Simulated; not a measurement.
Values are calculated unless marked as measured or tabulated.
All-electron atom: Pu87+ in [He] 2s2 2p3. Level of theory: scalar-relativistic Kohn-Sham, LB94 model potential, spin-polarised, spherical densities, finite nucleus; open shells are filled with parallel spins first (spin-orbit coupling, left out, can overturn this in heavy ions); Fermi nuclear charge, rms radius 5.8948 fm (a radial shooting solver on a logarithmic mesh with Libxc functionals). Some entries of the table are withheld. Estimate them.

orbital  occ.  eigenvalue (eV)  r(max) (bohr)
1s down     1              (1)       0.007804
1s up       1              (2)       0.007803
2s up       1        -32957.02            (3)
2s down     1        -32836.35            (4)
2p up       3        -29009.10            (5)
2p down     0        -28893.42            (6)

Answer. 
(1) 1s down eigenvalue (eV): -133427.2
(2) 1s up eigenvalue (eV): -133407.9
(3) 2s up r(max) (bohr): 0.04603
(4) 2s down r(max) (bohr): 0.04605
(5) 2p up r(max) (bohr): 0.03925
(6) 2p down r(max) (bohr): 0.03922

Time and hardware: the calculation behind this took 0.15 s on one thread (processor not recorded).
